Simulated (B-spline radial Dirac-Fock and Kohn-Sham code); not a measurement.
Model: configuration-average Dirac-Fock orbitals. Program: a radial finite-basis atomic code.

Question: This computed X-ray form factor belongs to an atom or ion in its tabulated ground configuration. Which?

| sin θ/λ (Å⁻¹) | f₀ |
| --- | --- |
| 0.05 | 8.000 |
| 0.1 | 7.999 |
| 0.6 | 7.954 |
| 0.7 | 7.937 |
| 1.8 | 7.598 |
| 2.5 | 7.251 |
| 3.5 | 6.627 |
| 4 | 6.278 |
| 6 | 4.833 |

Answer: Cf⁹⁰⁺, with 8 electrons in [He] 2s2 2p4. f₀ tends to the number of electrons as s goes to zero, which the first rows give only roughly, and the rate of fall reflects the nuclear charge, 98.

Question: This computed X-ray form factor belongs to an atom or ion in its tabulated ground configuration. Which?

| sin θ/λ (Å⁻¹) | f₀ |
| --- | --- |
| 0.1 | 64.592 |
| 0.2 | 63.397 |
| 0.3 | 61.494 |
| 0.45 | 57.582 |
| 0.7 | 49.479 |
| 0.9 | 42.787 |
| 1.2 | 33.944 |
| 1.4 | 29.168 |
| 2.5 | 15.662 |

Answer: Es³⁴⁺, with 65 electrons in [Kr] 4d10 4f14 5s2 5p3. f₀ tends to the number of electrons as s goes to zero, which the first rows give only roughly, and the rate of fall reflects the nuclear charge, 99.

Question: This computed X-ray form factor belongs to an atom or ion in its tabulated ground configuration. Which?

```tsv
sin θ/λ (Å⁻¹)	f₀
0.1	46.830
0.15	46.618
0.4	44.387
0.7	39.680
1.2	30.046
2	18.931
3	13.351
5	6.983
6	5.475
```

Answer: Cm⁴⁹⁺, with 47 electrons in [Kr] 4d10 4f1. f₀ tends to the number of electrons as s goes to zero, which the first rows give only roughly, and the rate of fall reflects the nuclear charge, 96.

Question: This computed X-ray form factor belongs to an atom or ion in its tabulated ground configuration. Which?

```
sin θ/λ (Å⁻¹)      f₀
         0.07  56.820
         0.09  56.704
         0.11  56.558
         0.27  54.414
         0.68  43.253
         1.44  22.801
         1.74  18.656
         2.52  13.530
         3.04  11.278
```

Answer: Fr³⁰⁺, with 57 electrons in [Kr] 4d10 4f11. f₀ tends to the number of electrons as s goes to zero, which the first rows give only roughly, and the rate of fall reflects the nuclear charge, 87.

Question: This computed X-ray form factor belongs to an atom or ion in its tabulated ground configuration. Which?

```tsv
sin θ/λ (Å⁻¹)	f₀
0.05	62.849
0.1	62.401
0.2	60.665
0.3	57.966
0.5	50.695
0.8	38.811
1.1	29.181
3	11.012
3.5	9.034
```

Answer: At²²⁺, with 63 electrons in [Kr] 4d10 4f14 5s2 5p1. f₀ tends to the number of electrons as s goes to zero, which the first rows give only roughly, and the rate of fall reflects the nuclear charge, 85.
